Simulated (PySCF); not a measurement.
C2H6InNO, neutral, multiplicity 1. Atoms are numbered in the order given.

```xyz
11

In    -0.9521     0.1877     0.0429
H     -1.4914    -0.8414     1.3123
H     -1.6330     0.7504    -1.4427
O      0.6261     1.3434     0.7041
H      0.7425     2.1252     0.1471
C      2.9972    -0.5741     0.1076
C      1.8024    -1.1439    -0.4843
N      0.7744    -1.4899    -0.8968
H      2.6306     0.3515     0.5939
H      3.7461    -0.3380    -0.6621
H      3.4312    -1.2556     0.8534
```
Charge 0, spin multiplicity 1.

Geometry optimised at B3LYP-D3(BJ)/def2-SVP. The structure was generated by enumeration; whether it is a known compound was not checked. The def2 effective core potentials stand for the cores of In; spin–orbit coupling is left out.

Level of theory: ωB97X/def2-TZVP in PySCF.

Gas-phase values at a fixed geometry.

- total energy: -399.99261 hartree
- highest occupied level: -10.16 eV
- lowest empty level: 1.18 eV
- orbital gap: 11.34 eV
- dipole moment: 3.17 D
- quadrupole, principal values (traceless, Buckingham form, about the centre of nuclear charge): -14.19, -2.68, 16.87 D·Å
- mean static polarisability: 68.5 bohr³ (10.16 Å³)
- polarisability, principal values: 58.3, 64.0, 83.3 bohr³
